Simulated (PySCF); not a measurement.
Isomers of C3H5F3O. Theory: PBE0-D3(BJ)/def2-SVP geometry optimisation, gas phase in PySCF. Energies are electronic, without zero-point or thermal terms, for one conformer each. No frequencies were run at this level. Point groups hold within 0.08 Å.

Question: Order them by energy at this level, lowest first, and give relative energies in kcal/mol.
A. `[CH3:1][C@H:2]([OH:3])[C:4]([F:5])([F:6])[F:7]` with C1–C2–O3–H 179°
B. `[OH:1][CH2:2][CH2:3][C:4]([F:5])([F:6])[F:7]` with H–O1–C2–C3 -68°, O1–C2–C3–C4 -179° (CF3(CH2)2OH)

Answer: A (0.0), B (3.1).

```json
{"SMILES": "C[C@H](O)C(F)(F)F", "E (Eh)": "-491.23160", "E rel (kcal/mol)": "0.0", "dipole (D)": "1.51", "point group": "C1", "A, B, C (MHz)": "3545, 2429, 1988"}
{"SMILES": "OCCC(F)(F)F", "E (Eh)": "-491.22666", "E rel (kcal/mol)": "3.1", "dipole (D)": "1.91", "point group": "–", "A, B, C (MHz)": "5054, 1461, 1443"}
```

Q: How do the relative energies change in single points at PBE0/pcSseg-1 (no added dispersion term) on the same geometries?

A: 
| SMILES | PBE0-D3(BJ)/def2-SVP (kcal/mol) | PBE0/pcSseg-1 (kcal/mol) | shift |
| --- | --- | --- | --- |
| C[C@H](O)C(F)(F)F | 0.0 | 0.0 | 0.0 |
| OCCC(F)(F)F | 3.1 | 2.7 | -0.4 |

Each column counts from its own lowest isomer. The order is unchanged; the largest shift is 0.4 kcal/mol.

Wall time of the runs with 12 atoms in the input: PBE0/pcSseg-1 NMR shielding (2 runs), 9.5 to 12 s each; PBE0-D3(BJ)/def2-SVP geometry optimisation (2 runs), 35 to 40 s each. They ran on one thread (processor not recorded). This isn't a like-for-like benchmark.
